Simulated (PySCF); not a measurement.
PySCF was given this input:
```python
from pyscf import gto, scf, mp

mol = gto.Mole()
mol.atom = '''
    C    -0.45183681    0.10092825    0.01790786
    N     0.72065463   -0.16097496   -0.02856204
    H    -1.37137547   -0.66351356    0.09251009
    H    -0.96218607    1.18476876   -0.00002295
'''
mol.basis = 'pcseg-1'
mol.charge = -1
mol.verbose = 4
mol.build()

mf = scf.RHF(mol)
mf.kernel()

pt = mp.MP2(mf)
pt.kernel()
print('E(MP2) = %.10f' % pt.e_tot)
```

Problem. What is the computed MP2 correlation energy (MP2/pcseg-1 run with PySCF)?

Solution. -0.3094 Eh

Problem. Give the number of basis functions at the level MP2/pcseg-1.

Solution. 38

Problem. What SCF-reference HOMO energy does MP2/pcseg-1 give?

Solution. -1.00 eV

Problem. Predict the total energy from MP2/pcseg-1.

Solution. -93.6616 Eh
